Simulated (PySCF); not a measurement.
**Telling isomers of C₆H₆O₂ apart by NMR**

Gas phase, one conformer, fast rotation and ring inversion assumed for equivalent nuclei, non-relativistic Hamiltonian. PBE0/pcSseg-1 with gauge-including orbitals; geometry from GFN2-xTB; PySCF.

Scale: TMS for 1H (σref 31.72) and 13C (σref 186.93) (reference shieldings calculated alike). Where no couplings were computed, multiplicities follow the n + 1 count of equivalent neighbours, and m marks all less simple cases (inequivalent or close neighbours, rings, F or P nearby). Shifts are as computed. Against solution values, carbons near 30 ppm lie about +3 ppm off and those near 130 ppm about +5 ppm. Of 1211 compounds with measured shifts, 218 miss one by over three times the rms of a fit or turn the order of signals round; such compounds aren't used in these exercises. OH and NH positions are gas-phase values without hydrogen bonding to other molecules.

(1) Tabulate the signals of `CC(=O)c1ccoc1`, `C=Cc1ccc(O)o1` and their relative energies.

(2) What is the quickest way to tell CC(=O)c1ccoc1 from C=Cc1ccc(O)o1?

## Answers

(1) 
```tsv
SMILES	carbon types	δC	δH	E rel. (kcal/mol)
CC(=O)c1ccoc1	2×C 3×CH 1×CH3	195.5, 153.1, 147.6, 133.1, 117.2, 31.0	8.27 (m, 1H), 7.46 (m, 1H), 6.86 (m, 1H), 2.50 (s, 3H)	0.0
C=Cc1ccc(O)o1	2×C 3×CH 1×CH2	165.6, 148.7, 132.1, 121.0, 112.0, 88.7	6.45 (m, 1H), 6.42 (m, 1H), 5.61 (m, 1H), 5.48 (m, 1H), 5.11 (m, 1H), 4.80 (br s, 1H)	12.4
```

Energies are electronic energies at PBE0/pcSseg-1 on these geometries, without zero-point or thermal terms, each for the one conformer computed, which needn't be the lowest.

(2) Both give the same number of carbon signals, but DEPT or the intensities differ. The first has a methyl carbon α to a carbonyl (CH3) at 31.0 ppm, the second a terminal =CH2 carbon at 112.0 ppm. Their most deshielded carbons lie at 195.5 and 165.6 ppm. In the proton spectra the most deshielded non-exchanging signals are 8.27 (m, 1H) and 6.45 (m, 1H).

Of two timed runs behind this (PBE0/pcSseg-1 NMR shielding; inputs of 14 atoms), the shorter took 22 s of wall time and the longer 41 s, on one thread (processor not recorded).
